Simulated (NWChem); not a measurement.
Molecule: C₄H₆O; SMILES C1OCC=1C

```xyz
11

C     -0.0004    -1.9650     0.0000
C     -0.0479    -0.4788     0.0000
C     -0.9679     0.4971     0.0000
O     -0.1240     1.6060     0.0000
C      0.9851     0.6337     0.0000
H      0.5218    -2.3600     0.8826
H      0.5218    -2.3600    -0.8826
H     -1.0125    -2.3843     0.0000
H     -2.0461     0.6218     0.0000
H      1.5967     0.7564    -0.8999
H      1.5967     0.7564     0.8999
```
Atoms are numbered in this order, from 1.

Computed with NWChem. Structure relaxed at the B3LYP/6-31G* (spherical d) level.

For level Hartree-Fock/def2-SVP:

```
Property                     Value
---------------------------  -----
highest occupied level (eV)  -9.00
orbital gap (eV)             13.73
dipole (D)                    2.16
```

Q: Estimate the same quantities for level TPSSh/def2-SVP.

A: 
- highest occupied level (eV): -5.43
- orbital gap (eV): 5.84
- dipole (D): 1.69
